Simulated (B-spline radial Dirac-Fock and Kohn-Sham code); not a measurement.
Compton profile of Rn⁵⁵⁺

System: Rn⁵⁵⁺, 1s2 2s2 2p6 3s2 3p6 3d10 4s2 4p1.

Model: the impulse approximation on relativistic Hartree-Fock (Dirac-Fock) wave functions, averaged over the configuration. Program: a radial finite-basis atomic code. pz is in atomic units of momentum; subshell profiles are per electron, for a selection of subshells; open shells are spread over both j values by their weights.

```
 pz   J total   J 2s1/2   J 3p1/2   J 3d3/2   J 4p3/2
  0     1.067    0.0293    0.0366    0.0257    0.0708
0.4     1.065    0.0293    0.0366    0.0257    0.0708
0.5     1.063    0.0293    0.0366    0.0257    0.0708
0.6     1.062    0.0293    0.0366    0.0257    0.0708
0.8     1.057    0.0293    0.0366    0.0257    0.0708
  1     1.051    0.0292    0.0366    0.0257    0.0707
1.2     1.045    0.0292    0.0366    0.0257    0.0706
1.4     1.037    0.0291    0.0366    0.0257    0.0705
1.6     1.028    0.0291    0.0366    0.0257    0.0702
1.8     1.018    0.0290    0.0366    0.0257    0.0699
  2     1.007    0.0289    0.0366    0.0257    0.0694
2.5    0.9781    0.0287    0.0365    0.0257    0.0677
  3    0.9461    0.0284    0.0364    0.0257    0.0650
  4    0.8797    0.0277    0.0359    0.0257    0.0564
  5    0.8173    0.0268    0.0351    0.0256    0.0445
  7    0.7149    0.0246    0.0319    0.0253    0.0214
 10    0.5851    0.0206    0.0239    0.0236   0.00812
 15    0.3755    0.0135   0.00999    0.0174   0.00627
 20    0.2335   0.00773   0.00318    0.0102   0.00201
 30    0.1000   0.00200   0.00142   0.00256  0.000566
 40   0.04864  0.000799   0.00120  0.000603  0.000436
 60   0.01621  0.000686  0.000410  4.62e-05  0.000106
100  0.003722  0.000283  4.52e-05  1.08e-06  6.67e-06
```

J(0) = 1.067. The 4s1/2 subshell gives the largest part, 20 %.

Mean momentum ⟨p⟩ by subshell (a.u.): 1s1/2 98.3, 2s1/2 35.1, 2p1/2 45.8, 2p3/2 38.3, 3s1/2 18.0, 3p1/2 21.4, 3p3/2 19.2, 3d3/2 23.0, 3d5/2 22.3, 4s1/2 11.3, 4p1/2 12.7, 4p3/2 11.9.

Values without a named source are computed, but for edge energies of neutral atoms, which are taken from tables.
